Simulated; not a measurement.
Reactions of CH6BNZn (`B[N](C)[ZnH]`).

Calculated with an electronic-structure code (gas phase, PBE0-D4/def2-TZVP geometries, no zero-point term in ΔE). CBS: MP2 limit from def2 TZ/QZ plus the TZ coupled-cluster correction, frozen cores. This one scheme is used for every species, atoms too. DFT in def2-TZVPP. Open shells (•) are unrestricted, without spin–orbit coupling. Spin–orbit coupling would lower the free atoms: a little for B, C. Bonds to Ge, Zn are less sure, by a few kJ/mol each and by 10 to 20 or more in all where they break to atoms, as the def2 sets lack core-valence functions. Scalar relativity is left out up to krypton. Each species was taken in one conformer, which may not be the lowest.

```tsv
reaction	PBE0-D4 (kJ/mol)	HF/CBS(def2) (kJ/mol)	CCSD(T)/CBS(def2) (kJ/mol)
`B[N](C)[ZnH]` + `F[SiH2][O][GeH3]` → `[BH2][GeH2][O][SiH2]F` + `C[NH][ZnH]`	178	172	176
`B[N](C)[ZnH]` → B• + C• + 6 H• + N• + Zn (atom)	3303	2426	3280
`B[N](C)[ZnH]` + `NC(F)S` → `BNC(F)S` + `C[NH][ZnH]`	27	26	25
`B[N](C)[ZnH]` + `CF` → `F[CH2][ZnH]` + `BNC`	52	59	59
`B[N](C)[ZnH]` + H–F → `[F][ZnH]` + `BNC`	-68	-96	-67
`B[N](C)[ZnH]` + `C=CN(C)[SiH3]` → `BN([SiH3])C=C` + `C[N](C)[ZnH]`	37	35	34
`B[N](C)[ZnH]` + `C1=C[SiH2]1` → `[ZnH][C]1=C[SiH2]1` + `BNC`	-3	1	2
```

Largest T1 diagnostic: 0.018, for `[F][ZnH]`.

Wall times of runs on species here: PBE0-D4/def2-TZVP vibrational analysis (12 runs), 1.2 s to 3.8 min each. They ran on 2 to 4 threads of various AMD EPYC, Arm Neoverse and Intel Xeon processors (where recorded), plus one NVIDIA H100 GPU for one of the runs. Some shared hosts and GPUs; development build.
